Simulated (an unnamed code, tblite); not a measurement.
Two members of one family (X3Zr-Y-SiH3), computed with the unnamed code in the gas phase; def2 core potentials for Zr, no spin–orbit coupling. The two geometries come from different levels. Binding counts from free atoms in the multiplicity of their measured ground term, without zero-point energy. Singlets are spin-restricted. Names give formal oxidation states. A dash marks a value that wasn't run or was left out as unsound. The structures are stationary points that may keep the symmetry of their start.

First: (Me)3Zr-O-SiH3 (singlet, charge 0, PBE0-D4/def2-SVP geometry).

```xyz
18

Zr   -0.355    0.151   -0.040
C    -0.434    1.217   -1.985
C    -1.956   -1.384   -0.030
C    -0.778    1.635    1.556
O     1.389   -0.652    0.214
Si    2.886   -1.343    0.425
H     0.457    1.843   -2.171
H    -1.318    1.882   -2.012
H    -0.526    0.513   -2.834
H    -2.509   -1.370    0.928
H    -1.598   -2.417   -0.191
H    -2.686   -1.158   -0.832
H    -1.866    1.685    1.749
H    -0.281    1.416    2.518
H    -0.454    2.644    1.239
H     3.945   -0.290    0.374
H     2.945   -2.031    1.749
H     3.141   -2.343   -0.656
```

```
            level  HOMO (eV)  LUMO (eV)  gap (eV)  binding per atom (eV)
  PBE-D4/def2-SVP      -5.97      -1.60      4.37                      –
 PBE-D4/def2-TZVP      -6.11      -1.76      4.34                      –
PBE-D4/def2-TZVPD      -6.12      -1.78      4.34                      –
 PBE0-D4/def2-SVP      -7.35      -0.66      6.69                   3.88
PBE0-D4/def2-TZVP      -7.42      -0.79      6.64                   3.86
```

Metal–donor distances: 3 × C 2.22 Å, 1 × O 1.94 Å.

Second: (Me)3Zr-NH-SiH3 (singlet, charge 0, PBE-D4/def2-SVP geometry).

Cartesian coordinates in Å:
```
Zr 0.005 -0.455 0.213
C 0.845 -1.002 -1.777
C -0.622 -2.309 1.279
C 1.628 0.529 1.378
N -1.541 0.863 -0.046
Si -1.225 2.396 -0.841
H 1.806 -0.469 -1.963
H 0.173 -0.782 -2.636
H 1.065 -2.095 -1.794
H -1.622 -2.666 0.942
H -0.675 -2.155 2.380
H 0.099 -3.139 1.095
H 1.945 -0.158 2.198
H 2.517 0.701 0.728
H 1.358 1.503 1.840
H -2.509 0.703 0.263
H -2.013 2.587 -2.113
H -1.477 3.594 0.040
H 0.243 2.355 -1.187
```

Task: Estimate the same table for the second.

Result: 
```json
{"level": "PBE-D4/def2-SVP", "HOMO (eV)": "-5.79", "LUMO (eV)": "-1.78", "gap (eV)": "4.01", "binding per atom (eV)": "–"}
{"level": "PBE-D4/def2-TZVP", "HOMO (eV)": "-5.94", "LUMO (eV)": "-1.93", "gap (eV)": "4.01", "binding per atom (eV)": "–"}
{"level": "PBE-D4/def2-TZVPD", "HOMO (eV)": "-5.96", "LUMO (eV)": "-1.95", "gap (eV)": "4.01", "binding per atom (eV)": "–"}
{"level": "PBE0-D4/def2-SVP", "HOMO (eV)": "-7.14", "LUMO (eV)": "-0.83", "gap (eV)": "6.32", "binding per atom (eV)": "3.76"}
{"level": "PBE0-D4/def2-TZVP", "HOMO (eV)": "-7.23", "LUMO (eV)": "-0.93", "gap (eV)": "6.30", "binding per atom (eV)": "3.75"}
```

Metal–donor distances: 3 × C 2.23 Å, 1 × N 2.05 Å. The relaxed triplet lies at 2.95 eV (PBE-D4/def2-TZVP) to 3.15 eV (PBE0-D4/def2-TZVP) from the singlet.

Timing, on Arm Neoverse V2 or Intel Xeon 6975P-C, for example: PBE-D4/def2-SVP single point in the unnamed code (2 runs, 18 to 19 atoms), 1.2 to 1.7 s each on 4 threads; PBE0-D4/def2-SVP single point in the unnamed code (2 runs, 18 to 19 atoms), 1.6 to 2.4 s each on 4 threads; PBE-D4/def2-TZVP single point in the unnamed code (4 runs, 18 to 19 atoms), 2.5 to 5.5 s each on 4 threads; PBE0-D4/def2-TZVP single point in the unnamed code (6 runs, 18 to 19 atoms), 3 to 36 s each on 4 threads; PBE-D4/def2-SVP relaxation in the unnamed code (19 atoms), 25 s on 4 threads; PBE0-D4/def2-SVP relaxation in the unnamed code (18 atoms), 61 s on 4 threads. The times give a sense of scale, and aren't a controlled comparison. The hosts were shared, and the unnamed code was a development build.
